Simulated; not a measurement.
W2+, 72 electrons, occupied as [Xe] 4f14 5d4.

Method: scalar-relativistic Kohn-Sham, PBE, spin-polarised, spherical densities, finite nucleus; open shells are filled with parallel spins first (spin-orbit coupling, left out, can overturn this in heavy ions); Fermi nuclear charge, rms radius 5.3658 fm; computed with a radial shooting solver on a logarithmic mesh with Libxc functionals.

Energy parts (hartree):
| part | energy |
|---|---|
| total | -16139.1909 |
| kinetic | 17776.5867 |
| electron-nucleus | -39857.1638 |
| Hartree | 6263.7746 |
| exchange-correlation | -322.3884 |

Orbitals (lengths in bohr, moments of r in powers of bohr; r(max) is where P^2 peaks; r(90%) holds 90 % of the orbital's charge):
orbital,occ.,eigenvalue (hartree),<r^2>,<1/r>,r(max),r(90%)
1s up,1,-2553.563,0.0004631,87.05,0.01146,0.0334
1s down,1,-2553.563,0.0004631,87.05,0.01146,0.0334
2s up,1,-441.2491,0.007121,20.35,0.06568,0.120
2s down,1,-441.2425,0.007121,20.35,0.06568,0.120
2p up,3,-386.0573,0.005892,18.45,0.05388,0.113
2p down,3,-386.0521,0.005891,18.45,0.05388,0.113
3s up,1,-102.0705,0.04622,7.538,0.1853,0.295
3s down,1,-102.0689,0.04622,7.538,0.1853,0.295
3p up,3,-85.71844,0.04698,6.961,0.1834,0.301
3p down,3,-85.71659,0.04698,6.961,0.1834,0.301
3d up,5,-66.88570,0.03897,6.577,0.1494,0.283
3d down,5,-66.88157,0.03897,6.577,0.1494,0.283
4s up,1,-21.51944,0.2282,3.203,0.4206,0.645
4s down,1,-21.51400,0.2282,3.203,0.4207,0.645
4p up,3,-16.15367,0.2599,2.911,0.4411,0.695
4p down,3,-16.14871,0.2599,2.910,0.4412,0.695
4d up,5,-9.34587,0.3031,2.589,0.4522,0.767
4d down,5,-9.33991,0.3028,2.590,0.4522,0.766
4f up,7,-1.80757,0.4691,2.080,0.4288,1.01
4f down,7,-1.79351,0.4589,2.089,0.4286,1.00
5s up,1,-3.51477,1.290,1.246,0.9649,1.54
5s down,1,-3.45187,1.270,1.258,0.9603,1.53
5p up,3,-2.20892,1.779,1.046,1.096,1.83
5p down,3,-2.12374,1.746,1.059,1.087,1.81
5d up,4,-0.77023,4.061,0.6916,1.481,2.87
5d down,0,-0.66195,4.149,0.6916,1.462,2.92

The highest occupied level is 5d up at -20.959 eV. Summed over all electrons, <r^2> = 41.73 bohr^2, which gives a Langevin (diamagnetic) susceptibility term of -33.1 x 10^-6 cm^3/mol. For comparison, the ionisation energy in NIST's Atomic Spectra Database is 26.0 eV (semi-empirical). In exact Kohn-Sham theory the highest level is minus the ionisation energy, but local and semilocal functionals leave it too shallow, through self-interaction and a potential that decays too fast; potentials with the right tail come closer. Spin moment in Bohr magnetons: 4. The spin density at the nucleus is -19.12 e/bohr^3 (1s -0.07, 2s -1.32, 3s 0.21, 4s 1.46, 5s -19.40). The electron density at the nucleus is 1.516e+06 e/bohr^3 (large components only). The density falls to 0.001 e/bohr^3 at r = 3.71 bohr.

Timing: the calculation behind this needed 0.27 s on one thread (processor not recorded).
